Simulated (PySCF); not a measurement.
Spinor energies of Np⁵²⁺ (neptunium, charge +52)

Start: [Kr] 4d5; 4d3/2 filled at m_j = -3/2, -1/2, +1/2, +3/2; 4d5/2 filled at m_j = +5/2. Calculated with PySCF 2.14 in an uncontracted even-tempered set (16 s from 8 bohr⁻², ratio 2.8; 14 p from 10 bohr⁻², ratio 2.8; 9 d from 10 bohr⁻², ratio 2.8; 3 f from 41 bohr⁻², ratio 3): generalised Hartree-Fock with the X2C-1e Hamiltonian and a Gaussian nucleus; one run each with spin-orbit coupling (SO) switched off, then screened by Boettger's factors.

```
spinor shell  electrons  ε, spin-free (eV)  ε, screened SO (eV)  weight of nominal j (screened SO)  rms radius, screened SO (bohr)
       1s1/2          2          -122131.1            -122041.9                              1.000                          0.0150
       2s1/2          2           -25303.3             -25272.4                              1.000                          0.0609
       2p1/2          2           -21471.6             -24458.6                              1.000                          0.0509
       2p3/2          4           -21471.6             -20410.6                              1.000                          0.0606
       3s1/2          2            -8436.6              -8424.7                              1.000                           0.154
       3p1/2          2            -7351.5              -8061.0                              1.000                           0.146
       3p3/2          4            -7351.5              -7088.0                              1.000                           0.164
       3d3/2          4            -6418.6              -6535.3                              1.000                           0.142
       3d5/2          6            -6418.6              -6330.3                              1.000                           0.147
       4s1/2          2            -3822.2              -3817.4                              1.000                           0.321
       4p1/2          2            -3425.1              -3668.8                              1.000                           0.315
       4p3/2          4            -3425.1              -3332.0                              1.000                           0.349
       4d3/2          4            -3081.2              -3108.1                              0.998                           0.329
       4d5/2          1            -3081.2              -3042.0                              1.000                           0.337
```

```json
{"quantity": "E (hartree)", "spin-free": "-26754.73243", "screened SO": "-26849.95027"}
{"quantity": "M_J", "spin-free": "5/2", "screened SO": "5/2"}
{"quantity": "⟨J²⟩", "spin-free": "8.750", "screened SO": "8.752"}
{"quantity": "⟨L²⟩", "spin-free": "0.000", "screened SO": "7.128"}
{"quantity": "⟨S²⟩", "spin-free": "8.750", "screened SO": "2.786"}
```

Each row is a mean over spinors that exchange with the open shell spreads.

Breit and QED terms are absent; they matter most for the inner s and p1/2 levels.

Densities and radii are taken from the X2C orbitals without a picture-change correction, which distorts them close to the nucleus.

Without spin-orbit coupling the j labels of p, d and f shells carry no meaning; the spin-free column gives the mean over the occupied spinors of each nl shell.

Of two timed runs behind this, the shorter took 9.3 s of wall time and the longer 26 s, on one thread of Arm Neoverse N1. The hosts were shared, so the times are rough. Work shared with other runs, such as the integrals, isn't counted.
